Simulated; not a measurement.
Reactions of CH$_{7}$FO$_{2}$Si$_{2}$, SMILES `C[SiH](O)[SiH](O)F`.

Calculated with an electronic-structure code (gas phase, PBE0-D4/def2-TZVP geometries, no zero-point term in ΔE). CBS: MP2 limit from def2 TZ/QZ plus the TZ coupled-cluster correction, frozen cores. This one scheme is used for every species. DFT in def2-TZVPP. def2 core potentials past Kr. For Se, Sn outer-core shells are correlated without core-valence functions, which leaves a few kJ/mol of doubt a bond. Scalar relativity is left out up to krypton. One conformer a species, not always the lowest.

```csv
reaction,HF/CBS(def2) (kJ/mol),PBE-D4 (kJ/mol),MP2/CBS(def2) (kJ/mol),CCSD/CBS(def2) (kJ/mol)
`C[Si@H](O)[Si@H](O)F` + `O[SiH](Cl)O[SiH2]Cl` → `C[Si@@H](O)O[Si@H](O)Cl` + `O[SiH](F)[SiH2]Cl`,-19,-24,-22,-22
`C[Si@H](O)[Si@H](O)F` + `C=C[SiH2]O[SiH3]` → `C[SiH](O)[SiH2]O` + `C=C[SiH](F)O[SiH3]`,-9,-5,-7,-8
`C[Si@H](O)[Si@H](O)F` + `C=COC=O` → `C=C[Si@@H](O)[Si@@H](O)F` + `COC=O`,-2,14,8,5
`C[Si@H](O)[Si@H](O)F` + `C[SeH]` → `C[Se][SiH](O)F` + `C[SiH2]O`,-89,-72,-96,-86
`C[Si@H](O)[Si@H](O)F` → `C[SiH](F)O[SiH2]O`,-186,-126,-162,-160
`C[Si@H](O)[Si@H](O)F` + `N[SiH2]N[SiH2]O` → `N[SiH2][SiH](O)F` + `C[SiH](O)N[SiH2]O`,1,-10,-6,-6
`C[Si@H](O)[Si@H](O)F` + `CB(F)CCl` → `O[Si@H](Cl)[Si@@H](O)F` + `CCB(C)F`,-133,-122,-133,-129
`C[Si@H](O)[Si@H](O)F` + HCl → `C[Si@@H](O)[Si@H](O)Cl` + H–F,57,35,33,42
`C[Si@H](O)[Si@H](O)F` + HCl → `C[SiH](O)Cl` + `O[SiH2]F`,-155,-113,-145,-136
`C[Si@H](O)[Si@H](O)F` + `O[SiH2][CH2][SnH3]` → `O[SiH2]C[SiH](O)F` + `C[SiH](O)[SnH3]`,-74,-73,-77,-75
```

Q: Give the CCSD(T)/CBS values in the same order. (Estimate.)

A: The calculation gave: -23, -8, 6, -86, -157, -7, -128, 40, -134, -74 kJ/mol.

Largest T1 diagnostic: 0.015, for `COC=O`.

Wall times of runs on species here (2 to 15 atoms): PBE-D4/def2-TZVPP single point (28 runs), 0.2 to 12 s each on 2 to 4 threads, plus one NVIDIA H100 GPU for 8 of the runs; PBE0-D4/def2-TZVP vibrational analysis (14 runs), 1.2 s to 3.6 min each on 2 to 4 threads, plus one NVIDIA H100 GPU for 2 of the runs. They ran on various AMD EPYC, Arm Neoverse and Intel Xeon processors (where recorded). Some hosts and some GPUs were shared with other jobs. The program was a development build.
